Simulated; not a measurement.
CH5Si, charge +1, singlet, geometry from GFN2-xTB (a state made from the parent by changing its charge); the program with MP2/6-31G*.

The input:
Input:
```yaml
crystal:
  periodic: [false, false, false]
  atoms:
    - {symbol: C, position_ang: [-1.19476327, -0.17728813, -0.00476788]}
    - {symbol: Si, position_ang: [0.65173023, 0.09563058, 0.00161264]}
    - {symbol: H, position_ang: [-1.69142313, 0.43023253, -0.76799749]}
    - {symbol: H, position_ang: [-1.45326107, -1.22436311, -0.19855561]}
    - {symbol: H, position_ang: [-1.64389183, 0.09463170, 0.95500504]}
    - {symbol: H, position_ang: [1.23079025, 1.43340636, 0.03633281]}
    - {symbol: H, position_ang: [1.60214217, -1.00900686, -0.01875446]}
basis:
  gaussian:
    orbitals: 6-31G*
total_charge: 1
magnetization: {spin_polarized: false}
correlation: {method: mp2}
```

Predict the main parts of the log of this run.


```
Functional definition: HF
467 factors; integrals over basis functions are off by at most 1.3e-3 eV
mean field evaluation 1: about -8960.4666 eV, gradient 3.4e1 eV
mean field evaluation 2: about -8960.4693 eV, gradient 3.4e1 eV
mean field evaluation 4: about -8963.3447 eV, gradient 1.8e0 eV
mean field evaluation 8: about -8963.3630 eV, gradient 5.5e-4 eV
mean field -8963.36298895 eV, -329.3975142582 hartree, gradient 9.6e-7 eV, S^2 0.000000; 0 other end points of the search recorded, 0 dependent functions left out
6 core orbitals not correlated
reference -8963.36298895 eV, -329.3975142582 hartree; 6, 6 occupied and 32, 32 virtual orbitals, 467 factors
second order -5.29987384 eV of doubles, -0.00000000 eV of singles
Total energy: -8968.66286278 eV, -329.5922810293 hartree
```
